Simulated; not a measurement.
Born–Oppenheimer molecular dynamics of Cl2FGeH (5 atoms, charge 0, multiplicity 1). It starts from a relaxed structure.

These are results of RKS B3LYP-D4/def2-SVP, not measurements.

```json
{"ensemble": "NVT, Nosé–Hoover chain", "time step": "0.5 fs", "steps asked": "250", "set temperature": "1000 K", "thermostat": "time constant 20 fs, chain length 5", "masses": "H 2.014 u", "seed": "841800"}
```

Frames 1 fs apart, positions in Å, forces in eV/Å.

Velocities at 65 fs (Å/ps):

```
Ge -2.14 0.92 -1.20
F 3.93 -0.38 5.03
Cl -3.59 -0.98 0.88
Cl 2.24 0.15 -0.23
H 63.86 -14.98 -15.56
```

```xyz
5
Properties=species:S:1:pos:R:3:forces:R:3 time_fs=65 energy_less_start_eV=0.445 T=1487
Ge -0.081 -0.074 0.048 0.68 0.54 -1.89
F 0.047 -0.133 1.754 0.03 0.19 0.45
Cl 1.973 0.239 -0.822 -0.83 -0.94 0.72
Cl -0.774 1.777 -0.861 -0.58 -0.11 0.58
H -1.063 -1.231 -0.370 0.71 0.33 0.14
5
Properties=species:S:1:pos:R:3:forces:R:3 time_fs=66 energy_less_start_eV=0.408 T=1614
Ge -0.083 -0.073 0.046 1.05 0.72 -1.60
F 0.051 -0.133 1.760 -0.04 0.20 0.23
Cl 1.969 0.238 -0.821 -0.79 -0.91 0.71
Cl -0.772 1.777 -0.861 -0.63 -0.11 0.58
H -0.998 -1.246 -0.385 0.40 0.11 0.08
5
Properties=species:S:1:pos:R:3:forces:R:3 time_fs=67 energy_less_start_eV=0.387 T=1692
Ge -0.085 -0.072 0.045 1.43 0.94 -1.28
F 0.055 -0.134 1.765 -0.10 0.21 0.00
Cl 1.965 0.237 -0.820 -0.73 -0.88 0.70
Cl -0.770 1.777 -0.861 -0.68 -0.11 0.58
H -0.929 -1.260 -0.400 0.08 -0.15 0.00
5
Properties=species:S:1:pos:R:3:forces:R:3 time_fs=68 energy_less_start_eV=0.384 T=1722
Ge -0.087 -0.071 0.043 1.77 1.15 -0.96
F 0.059 -0.134 1.770 -0.16 0.21 -0.22
Cl 1.961 0.235 -0.818 -0.67 -0.84 0.69
Cl -0.768 1.777 -0.861 -0.73 -0.11 0.57
H -0.860 -1.274 -0.415 -0.21 -0.41 -0.08
5
Properties=species:S:1:pos:R:3:forces:R:3 time_fs=69 energy_less_start_eV=0.393 T=1711
Ge -0.089 -0.069 0.041 2.04 1.31 -0.65
F 0.063 -0.134 1.776 -0.23 0.22 -0.44
Cl 1.956 0.234 -0.817 -0.60 -0.79 0.67
Cl -0.766 1.777 -0.861 -0.78 -0.11 0.57
H -0.792 -1.291 -0.431 -0.44 -0.63 -0.15
5
Properties=species:S:1:pos:R:3:forces:R:3 time_fs=70 energy_less_start_eV=0.410 T=1676
Ge -0.090 -0.068 0.039 2.22 1.36 -0.39
F 0.067 -0.134 1.781 -0.29 0.23 -0.64
Cl 1.952 0.231 -0.815 -0.52 -0.74 0.65
Cl -0.765 1.777 -0.860 -0.83 -0.10 0.56
H -0.725 -1.311 -0.447 -0.59 -0.75 -0.18
5
Properties=species:S:1:pos:R:3:forces:R:3 time_fs=71 energy_less_start_eV=0.428 T=1629
Ge -0.091 -0.066 0.037 2.31 1.27 -0.19
F 0.071 -0.133 1.785 -0.35 0.24 -0.82
Cl 1.947 0.229 -0.813 -0.42 -0.69 0.62
Cl -0.764 1.777 -0.860 -0.88 -0.09 0.55
H -0.661 -1.335 -0.465 -0.66 -0.74 -0.16
5
Properties=species:S:1:pos:R:3:forces:R:3 time_fs=72 energy_less_start_eV=0.449 T=1573
Ge -0.092 -0.064 0.035 2.32 1.04 -0.06
F 0.074 -0.133 1.790 -0.40 0.25 -0.98
Cl 1.942 0.227 -0.811 -0.32 -0.63 0.60
Cl -0.763 1.777 -0.859 -0.92 -0.07 0.53
H -0.601 -1.362 -0.482 -0.67 -0.59 -0.09
5
Properties=species:S:1:pos:R:3:forces:R:3 time_fs=73 energy_less_start_eV=0.473 T=1502
Ge -0.092 -0.062 0.033 2.29 0.68 0.02
F 0.077 -0.133 1.794 -0.45 0.25 -1.13
Cl 1.937 0.224 -0.809 -0.21 -0.57 0.56
Cl -0.762 1.777 -0.858 -0.97 -0.05 0.51
H -0.543 -1.391 -0.501 -0.66 -0.32 0.03
5
Properties=species:S:1:pos:R:3:forces:R:3 time_fs=74 energy_less_start_eV=0.506 T=1406
Ge -0.092 -0.060 0.031 2.23 0.26 0.05
F 0.080 -0.132 1.797 -0.49 0.26 -1.25
Cl 1.932 0.221 -0.806 -0.09 -0.51 0.53
Cl -0.762 1.777 -0.857 -1.01 -0.02 0.49
H -0.489 -1.423 -0.519 -0.64 0.01 0.18
5
Properties=species:S:1:pos:R:3:forces:R:3 time_fs=75 energy_less_start_eV=0.549 T=1282
Ge -0.092 -0.058 0.029 2.18 -0.18 0.07
F 0.083 -0.131 1.799 -0.53 0.27 -1.34
Cl 1.927 0.218 -0.804 0.03 -0.45 0.49
Cl -0.761 1.777 -0.856 -1.05 0.01 0.47
H -0.438 -1.454 -0.536 -0.64 0.35 0.32
5
Properties=species:S:1:pos:R:3:forces:R:3 time_fs=76 energy_less_start_eV=0.602 T=1133
Ge -0.091 -0.056 0.027 2.14 -0.58 0.08
F 0.086 -0.131 1.801 -0.56 0.27 -1.42
Cl 1.922 0.215 -0.801 0.16 -0.39 0.44
Cl -0.761 1.777 -0.855 -1.08 0.04 0.44
H -0.391 -1.483 -0.552 -0.66 0.66 0.46
```

Of the whole run (125 fs, mean temperature of the second half 1159 K): The conserved energy stayed within 0.15 meV per atom of its start (net change 0.048 meV per atom), so the integration is sound. The mean temperature of the second half is 16 % above the set value. A run of 0.12 ps of so small a system gives no equilibrium averages.

Run time: 8.7 min on 2 threads of Arm Neoverse V1, on a shared host, peak memory 0.18 GiB.
